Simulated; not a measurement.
Values are calculated unless marked as measured or tabulated.
Ar3+, 15 electrons, occupied as [Ne] 3s2 3p3. Level of theory: scalar-relativistic Kohn-Sham, SCAN, spin-polarised, spherical densities, finite nucleus; open shells are filled with parallel spins first; meta-GGA in the generalised Kohn-Sham scheme; Fermi nuclear charge, rms radius 3.4274 fm (a radial shooting solver on a logarithmic mesh with Libxc functionals).

Radial electron density D(r) = 4 pi r^2 rho(r):

r (bohr)  D(r) (e/bohr)  spin D(r)
0.006377          1.630   0.000112
0.00719           2.008   0.000145
0.008106          2.465   0.000190
0.009067          2.973   0.000245
0.01022           3.618   0.000327
0.01153           4.380   0.000440
0.013             5.271   0.000599
0.01454           6.228   0.000809
0.01639           7.393    0.00113
0.01848           8.702    0.00160
0.02083           10.15    0.00228
0.0233            11.60    0.00321
0.02628           13.24    0.00465
0.02963           14.90    0.00678
0.0334            16.53    0.00989
0.03736           17.95     0.0141
0.04212           19.26     0.0204
0.0475            20.25     0.0296
0.05355           20.84     0.0425
0.0599            20.96     0.0590
0.06753           20.59     0.0829
0.07614           19.76      0.115
0.08585           18.57      0.156
0.09603           17.28      0.205
0.1083            15.94      0.268
0.1221            14.92      0.343
0.1376            14.45      0.425
0.154             14.64      0.502
0.1736            15.54      0.578
0.1957            17.00      0.635
0.2207            18.71      0.661
0.2468            20.12      0.642
0.2783            21.01      0.568
0.3138            20.88      0.442
0.3538            19.56      0.280
0.3957            17.35      0.127
0.4461            14.27    0.00505
0.503             10.94    -0.0217
0.5672            7.951      0.104
0.6344            5.847      0.373
0.7153            4.522      0.817
0.8064            4.083       1.37
0.9093            4.221       1.93
1.017             4.503       2.35
1.147             4.617       2.58
1.293             4.348       2.53
1.458             3.693       2.22
1.63              2.865       1.77
1.838             1.944       1.24
2.073             1.160      0.765
2.337            0.6015      0.410
2.614            0.2847      0.200
2.947            0.1088     0.0793
3.323           0.03479     0.0263
3.747          0.009139    0.00717
4.191          0.002161    0.00175
4.725         0.0003662   0.000308

D(r) has 3 maxima, at r = 0.0585, 0.292, 1.13 bohr, and minima at 0.141, 0.819 bohr, inside which lie 2.17, 10.38 electrons.

Run time: the calculation behind this took 0.22 s of wall time on one thread of Arm Neoverse V2. The host was shared with other jobs.
